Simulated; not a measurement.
Problem. All-electron atom: Np LIII in [Kr] 4d5. Calculated with a radial shooting solver on a logarithmic mesh with Libxc functionals: scalar-relativistic Kohn-Sham, r2SCAN, spin-polarised, spherical densities, finite nucleus; open shells are filled with parallel spins first (spin-orbit coupling, left out, can overturn this in heavy ions); meta-GGA in the generalised Kohn-Sham scheme; Fermi nuclear charge, rms radius 5.7436 fm. Some entries of the table are withheld. Estimate them.

| orbital | occ. | eigenvalue (eV) | <1/r> (bohr^-1) |
|---|---|---|---|
| 1s up | 1 | -121856.0 | 125.0 |
| 1s down | 1 | -121856.0 | 125.0 |
| 2s up | 1 | -25109.57 | 29.50 |
| 2s down | 1 | -25098.22 | 29.51 |
| 2p up | 3 | -21256.45 | 24.50 |
| 2p down | 3 | -21246.89 | 24.50 |
| 3s up | 1 | -8312.438 | 11.00 |
| 3s down | 1 | -8309.641 | 11.00 |
| 3p up | 3 | -7234.552 | 9.599 |
| 3p down | 3 | -7230.855 | 9.599 |
| 3d up | 5 | -6336.024 | 8.880 |
| 3d down | 5 | -6327.836 | 8.877 |
| 4s up | 1 | -3801.959 | (1) |
| 4s down | 1 | -3776.732 | (2) |
| 4p up | 3 | -3409.541 | 4.691 |
| 4p down | 3 | -3384.858 | 4.681 |
| 4d up | 5 | -3049.772 | 4.357 |
| 4d down | 0 | -3024.666 | 4.355 |

Solution. 
(1) 4s up <1/r> (bohr^-1): 5.214
(2) 4s down <1/r> (bohr^-1): 5.209

Timing: the run behind this took 0.17 s (wall time) on one thread (processor not recorded).
